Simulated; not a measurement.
A set of 12 reactions (group exchange), with CCSD(T)/CBS values in kJ/mol:

| reaction | ΔE |
| --- | --- |
| `[NH2][In]([OH])[O][SiH3]` + `CC(C)=O` → `[CH3][In]([NH2])[OH]` + `CC(=O)O[SiH3]` | 19.7 |
| `CCCCC(=O)OCC(C)C` + `CC` → `CCCCC(=O)OCCC` + `CCC` | 4.9 |
| `FCC#C[SiH3]` + `[GaH3]` → `FCC#[C][GaH2]` + SiH₄ | -15.8 |
| `CC[SiH2]CC` + `C#CF` → `CCC#CF` + `CC[SiH3]` | 15.0 |
| `NC(=O)C[SeH]` + `[F][GeH2][F]` → `[F][GeH]([F])[SeH]` + `CC(N)=O` | -103.2 |
| `[SiH3]N([SiH3])[SiH2]Cl` + `C=C[SiH3]` → `[SiH3]/C=C/[SiH2]Cl` + `[SiH3]N[SiH3]` | 69.7 |
| `[SiH3]C[SiH2]P` + `C#N` → `N#C[SiH2]P` + `C[SiH3]` | -33.2 |
| `[Cl][Ti]([Cl])([Cl])[c]1ccccc1` + `CF` → `[CH3][Ti]([Cl])([Cl])[Cl]` + `Fc1ccccc1` | -17.5 |
| `C=C(C)O[SiH3]` + `CBr` → `C=C(C)CBr` + `O[SiH3]` | -40.7 |
| `[NH2][Ge]([OH])([F])[Cl]` + CH₄ → `[CH3][Ge]([NH2])([OH])[Cl]` + H–F | 66.3 |
| `C[Se]C[SiH3]` + `C[Se][SiH]([Se]C)[Se]C` → `C[Se][Si]([Se]C)([Se]C)[Se]C` + `C[SiH3]` | -135.4 |
| `O[SiH](Cl)[SiH2]Cl` + `C=O` → `O=C[SiH2][SiH](O)Cl` + HCl | 110.2 |

Isolated molecules relaxed with PBE0-D4/def2-TZVP; ΔE leaves out vibrations. CCSD(T)/CBS is the MP2 limit (def2-TZVPP, def2-QZVPP) plus CCSD(T) − MP2 in def2-TZVPP, frozen cores. This one scheme is used for every species. DFT in def2-TZVPP. B3LYP here is the variant with VWN-RPA as its local correlation; programs differ in this. Elements past krypton have def2 core potentials. For Br, Ga, Ge, In, Se, Ti outer-core shells are correlated without core-valence functions, which leaves a few kJ/mol of doubt a bond. Scalar relativity is left out up to krypton. Each species was taken in one conformer, which may not be the lowest.

(1) Give the mean, mean absolute and largest difference (level minus CCSD(T)/CBS, kJ/mol) for: r2SCAN-D4, PBE0-D4, B3LYP-D4, ωB97X-V, ωB97M-V, B2PLYP, PBE, r2SCAN, PBE0, CCSD(T)/def2-TZVPP, MP2/def2-QZVPP, SCS-MP2/def2-QZVPP, HF/CBS(def2), CCSD/CBS(def2). (Best estimate.)

The largest T1 diagnostic in the set is 0.022, for `[CH3][Ti]([Cl])([Cl])[Cl]` (customary mark 0.02).

CCSD(T)/CBS is a level of theory with its own doubt, and the functionals carry their triple-zeta basis error, so these figures describe this set and don't rank the functionals.

Results:

(1) The program gave:
| level | mean | mean absolute | largest |
| --- | --- | --- | --- |
| r2SCAN-D4 | -1.3 | 6.5 | 15.7 |
| PBE0-D4 | -2.6 | 5.4 | -13.7 |
| B3LYP-D4 | -0.2 | 5.0 | 12.2 |
| ωB97X-V | 0.2 | 5.8 | -14.9 |
| ωB97M-V | -0.6 | 4.9 | -16.9 |
| B2PLYP | -0.3 | 6.0 | 15.2 |
| PBE | -4.0 | 9.8 | -17.5 |
| r2SCAN | -1.7 | 7.5 | -18.1 |
| PBE0 | -3.4 | 8.5 | -19.0 |
| CCSD(T)/def2-TZVPP | 0.2 | 2.6 | -5.6 |
| MP2/def2-QZVPP | 0.0 | 3.6 | -10.9 |
| SCS-MP2/def2-QZVPP | 1.5 | 3.1 | 7.4 |
| HF/CBS(def2) | 2.9 | 13.6 | 31.9 |
| CCSD/CBS(def2) | -0.2 | 2.2 | -8.3 |

Wall-clock times of runs on species here (2 to 29 atoms): PBE0-D4/def2-TZVPP single point (47 runs), 0.15 to 7.5 s each on 2 to 11 threads, plus one NVIDIA H100 GPU for 5 of the runs; B97M-V/def2-TZVPP single point (46 runs), 0.45 to 14 s each on 2 to 11 threads, plus one NVIDIA H100 GPU for 5 of the runs; MP2/def2-QZVPP single point (35 runs), 4.3 to 49 s each on 2 to 11 threads, plus one NVIDIA H100 GPU for 6 of the runs; PBE0-D4/def2-TZVP vibrational analysis (41 runs), 1.2 s to 4.7 min each on 2 to 4 threads, plus one NVIDIA H100 GPU for one of the runs. They ran on various AMD EPYC, Arm Neoverse and Intel Xeon processors (where recorded). Some hosts and some GPUs were shared, and the program was a development build.
